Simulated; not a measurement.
Ideal-gas functions of ClFHO₂V, SMILES `[O]=[V]([OH])([F])[Cl]` at 400 K and 1 bar, from a frequency run at PBE0-D4/def2-TZVP.

Molar mass 138.4 g/mol, point group C1 (symmetry number 1), electronic degeneracy 1, moments of inertia 130.476, 221.158, 241.121 u Å². Harmonic wavenumbers (cm⁻¹, unscaled): 167, 197, 235, 273, 305, 429, 502, 677, 772, 836, 1158, 3870.

Use S(trans) = R[1.5 ln M + 2.5 ln T − 1.1517]; rotational temperatures θ = 24.2544 K / I; S(rot) = R[ln(√π/σ · √(T³/θAθBθC)) + 1.5]; for each mode x = 1.438777 ν̃/T, S = R[x/(eˣ − 1) − ln(1 − e⁻ˣ)] and H = RT x/(eˣ − 1); 1 cm⁻¹ = 0.0119627 kJ/mol; R = 8.31446 J/(mol·K).

**Question.** By hand: the entropy, in J/(mol·K).

**Answer.** Translation 176.5. Rotation: θ = 0.1859, 0.1097, 0.1006 K, giving 117.7. Vibration, mode by mode: 12.68, 11.35, 9.96, 8.79, 7.95, 5.49, 4.45, 2.71, 2.07, 1.72, 0.68, 0.00, in all 67.8. Electronic 0.0. Sum 362.0 J/(mol·K).

**Question.** By hand: H − E and G − E in kJ/mol, counted from the electronic energy.

**Answer.** Zero-point energy ½ × 9421 × 0.0119627 = 56.4; thermal vibration 15.3; translation, rotation and pV give 4 RT = 13.3. H − E = 85.0 kJ/mol, and G − E = 85.0 − 400 × 362.0/1000 = -59.8 kJ/mol.

Vibration gives 19 % of the entropy. The sum counts one conformer and one mirror image; others add a mixing term.

Wall times of runs on this molecule (6 atoms): PBE0-D4/def2-TZVP relaxation, 27 s; PBE0-D4/def2-TZVP vibrational analysis, 93 s. They ran on 4 threads of Arm Neoverse V1. The hosts were shared, so the times are rough. The program was a development build.
